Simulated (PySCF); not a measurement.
Correlation energy of Pt⁺ (platinum, charge +1)

[Xe] 4f14 5d9, 2D determinant. Calculation: PySCF 2.14, in x2c-TZVPPall with one added diffuse shell each of s, p, d, f type (12s8p8d4f1g, 113 functions); scalar relativity by spin-free X2C-1e. Frozen: [Xe] 4f14; 9 electrons correlated.

```
  level  correlation energy (mhartree)
   CCSD                        -243.06
    (T)                          -9.78
CCSD(T)                        -252.84
```

Diagnostics: T1 = 0.020, D1 = 0.0706, largest double amplitude 0.050.

Problem. Is a single reference adequate?

Solution. Yes, within this model without spin-orbit coupling: T1 lies below 0.03 and no double amplitude reaches 0.07.
